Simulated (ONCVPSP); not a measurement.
**Building the ONCV potential for Ge (Z = 32) (PBEsol, scalar-relativistic).**

Input for ONCVPSP 4.0.1:

```
# ATOM AND REFERENCE CONFIGURATION
# atsym  z   nc   nv     iexc    psfile
  Ge 32.00    6    2  -116133      upf
#
#   n    l    f
    1    0    2.00
    2    0    2.00
    2    1    6.00
    3    0    2.00
    3    1    6.00
    3    2   10.00
    4    0    1.00
    4    1    3.00
#
# PSEUDOPOTENTIAL AND OPTIMIZATION
# lmax
    2
#
#   l,   rc,      ep,       ncon, nbas, qcut
    0    1.90    0.00    3    7    3.80
    1    2.25    0.00    3    8    3.30
    2    2.15    0.37    4    7    5.10
#
# LOCAL POTENTIAL
# lloc, lpopt,  rc(5),   dvloc0
    4    5    1.50    0.00
#
# VANDERBILT-KLEINMAN-BYLANDER PROJECTORs
# l, nproj, debl
    0    1    0.90
    1    1    2.20
    2    2    4.00
#
# MODEL CORE CHARGE
# icmod, fcfact, rcfact
    3    5.75    1.35
#
# LOG DERIVATIVE ANALYSIS
# epsh1, epsh2, depsh
   -2.00    5.00    0.02
#
# OUTPUT GRID
# rlmax, drl
    6.00    0.01
#
# TEST CONFIGURATIONS
# ncnf
    4
# nvcnf
#   n    l    f
    2
    4    0    2.00
    4    1    2.00
#
    2
    4    0    2.00
    4    1    1.00
#
    2
    4    0    2.00
    4    1    0.00
#
    2
    4    0    2.00
    4    1    1.50
#
```

Command:

```bash
oncvpsp.x < Ge.dat > Ge.out
```

The program printed (shortened: citation, most of the input echo, consistency checks and plot data are left out):

```
ONCVPSP  (Optimized Norm-Conservinng Vanderbilt PSeudopotential)
scalar-relativistic version 4.0.1

#   n    l    f        energy (Ha)
    1    0    2.00    -4.0254583E+02
    2    0    2.00    -5.0433878E+01
    2    1    6.00    -4.4092477E+01
    3    0    2.00    -6.2441431E+00
    3    1    6.00    -4.3076039E+00
    3    2   10.00    -1.1411587E+00
    4    0    1.00    -4.6671607E-01
    4    1    3.00    -1.6862105E-01

Reference configufation results
  iterations    26
  all-electron total energy (Ha)   -2.09700073D+03

Begin loop to  construct optimized pseudo wave functions
and semi-local pseudopoentials for all angular momenta

Calculating optimized projector #   1

 for l=   0

    Fraction of norm inside rc  0.464286
    Optimizing pswf for qcut=   3.80 a_B^-1,  ecut=   7.21 Ha
    Residual kinetic energy error=  7.30D-04 Ha

    Energy error per electron        Cutoff
         Ha          eV             Ha
         0.01000     0.27211        4.56
         0.00100     0.02721        7.06
         0.00010     0.00272       32.78
         0.00001     0.00027       57.00

Calculating optimized projector #   1

 for l=   1

    Fraction of norm inside rc  0.375064
    Optimizing pswf for qcut=   3.30 a_B^-1,  ecut=   5.46 Ha
    Residual kinetic energy error=  1.27D-04 Ha

    Energy error per electron        Cutoff
         Ha          eV             Ha
         0.01000     0.27211        1.89
         0.00100     0.02721        2.79
         0.00010     0.00272        6.16
         0.00001     0.00027       42.95

   Wellstate for l =  2  n =  4
     eigenvalue =   0.3700
     asymptotic potential =   0.8700
     half-point radius =  3.9335

   Wellstate for l =  2  n =  7
     eigenvalue =   4.3700
     asymptotic potential =   4.8700
     half-point radius =  4.0619

Calculating optimized projector #   1

 for l=   2

    Fraction of norm inside rc  0.203577
    Optimizing pswf for qcut=   5.10 a_B^-1,  ecut=  13.02 Ha
    Residual kinetic energy error=  2.57D-04 Ha

    Energy error per electron        Cutoff
         Ha          eV             Ha
         0.01000     0.27211        4.36
         0.00100     0.02721       10.44
         0.00010     0.00272       22.99
         0.00001     0.00027       37.92

Calculating optimized projector #   2

 for l=   2

    Fraction of norm inside rc  0.135328
    Optimizing pswf for qcut=   5.10 a_B^-1,  ecut=  13.02 Ha
    Residual kinetic energy error=  2.29D-02 Ha

    Energy error per electron        Cutoff
         Ha          eV             Ha
         0.01000     0.27211       21.82
         0.00100     0.02721       47.75
         0.00010     0.00272       54.95
         0.00001     0.00027       82.73

Construct Vanderbilt / Kleinmman-Bylander projectors

B matrix Hermiticity error, ll=   2
   1   2    1.2565E-04

  Orthonormal projector coefficients  3.0454E+00  5.6113E-01

Model core correction analysis
  based on d2Exc/dn_idn_j

d2excae - all-electron derivatives

   -3.335226D-02   -2.544870D-02
   -2.544941D-02   -2.602262D-02

d2excps - pseudofunction derivatives with no core correction

   -4.573743D-02   -3.092259D-02
   -3.093100D-02   -2.818090D-02

rms 2nd derivative error    7.383460E-03

rmatch, rhocmatch    1.5572    0.5734

Teter function model core charge with specified parameters

d2excps - pseudofunction derivatives with core correction

   -3.172418D-02   -2.422465D-02
   -2.422490D-02   -2.513901D-02

rms 2nd derivative error    1.267789E-03

Pseudoatom total energy   -3.560281

Diagnostic tests using Vanderbilt-Kleinman-Bylander pseudopotentials
  1 or more projectors used as specified by nproj input data

   l    rcore       rmatch      e in        delta e   norm test  slope test

   0   1.9083862   1.9663290  -0.4667161   0.0000436   1.0000084   1.0003631

   1   2.2563670   2.3248752  -0.1686210   0.0000278   1.0000334   1.0010242

   2   2.1509281   2.2162349   0.3700000   0.0000059   1.0000578   1.0000578
   2   2.1509281   2.2162349   4.3700000   0.0000829   1.0001440   1.0001440

 Testing for bound ghosts
   n   l    E NL Schr. Eq   E Basis Diag.   E Cutoff

   1   0       -0.466672       -0.464741     34.43

   2   1       -0.168593       -0.163854     43.40

 Testing for highly-localized positive-energy ghosts
       l    <radius>/rc     E Basis Diag.   E Cutoff

       0        0.699098        0.741768     34.43  WARNING - GHOST(+)

Test configuration 0

   n   l     f        eae           eps        diff
   1   0  2.0000 -402.54582572
   2   0  2.0000  -50.43387774
   2   1  6.0000  -44.09247736
   3   0  2.0000   -6.24414314
   3   1  6.0000   -4.30760385
   3   2 10.0000   -1.14115870
   4   0  1.0000   -0.46671607   -0.46667250    4.36D-05
   4   1  3.0000   -0.16862105   -0.16859321    2.78D-05

    Total energies and differences
      AE_ref= -2.09700073D+03  AE_tst= -2.09700073D+03  dif=  0.00D+00
      PS_ref= -3.56028057D+00  PS_tst= -3.56028057D+00  dif= -1.78D-15
      PSP excitation error=  1.78D-15

Test configuration 1

   n   l     f        eae           eps        diff
   1   0  2.0000 -402.47925915
   2   0  2.0000  -50.36994596
   2   1  6.0000  -44.02854919
   3   0  2.0000   -6.17815540
   3   1  6.0000   -4.24181632
   3   2 10.0000   -1.07721084
   4   0  2.0000   -0.43157489   -0.43083592    7.39D-04
   4   1  2.0000   -0.14321623   -0.14303725    1.79D-04

    Total energies and differences
      AE_ref= -2.09700073D+03  AE_tst= -2.09729404D+03  dif= -2.93D-01
      PS_ref= -3.56028057D+00  PS_tst= -3.85331903D+00  dif= -2.93D-01
      PSP excitation error= -2.65D-04

Test configuration 2

   n   l     f        eae           eps        diff
   1   0  2.0000 -402.81481964
   2   0  2.0000  -50.70273372
   2   1  6.0000  -44.36169648
   3   0  2.0000   -6.51055147
   3   1  6.0000   -4.57423367
   3   2 10.0000   -1.40889149
   4   0  2.0000   -0.73106627   -0.73062992    4.36D-04
   4   1  1.0000   -0.41368296   -0.41343875    2.44D-04

    Total energies and differences
      AE_ref= -2.09700073D+03  AE_tst= -2.09702014D+03  dif= -1.94D-02
      PS_ref= -3.56028057D+00  PS_tst= -3.57970127D+00  dif= -1.94D-02
      PSP excitation error=  1.88D-05

Test configuration 3

   n   l     f        eae           eps        diff
   1   0  2.0000 -403.22436181
   2   0  2.0000  -51.10592045
   2   1  6.0000  -44.76566347
   3   0  2.0000   -6.91266269
   3   1  6.0000   -4.97630339
   3   2 10.0000   -1.80910453
   4   0  2.0000   -1.07613442   -1.07963830   -3.50D-03

    Total energies and differences
      AE_ref= -2.09700073D+03  AE_tst= -2.09645239D+03  dif=  5.48D-01
      PS_ref= -3.56028057D+00  PS_tst= -3.01095103D+00  dif=  5.49D-01
      PSP excitation error= -9.86D-04

Test configuration 4

   n   l     f        eae           eps        diff
   1   0  2.0000 -402.63642531
   2   0  2.0000  -50.52612253
   2   1  6.0000  -44.18485837
   3   0  2.0000   -6.33420474
   3   1  6.0000   -4.39788099
   3   2 10.0000   -1.23302702
   4   0  2.0000   -0.57417100   -0.57336622    8.05D-04
   4   1  1.5000   -0.27169449   -0.27132233    3.72D-04

    Total energies and differences
      AE_ref= -2.09700073D+03  AE_tst= -2.09719096D+03  dif= -1.90D-01
      PS_ref= -3.56028057D+00  PS_tst= -3.75037295D+00  dif= -1.90D-01
      PSP excitation error= -1.34D-04
```

The run took about 2.4 s on one core of a shared server CPU.
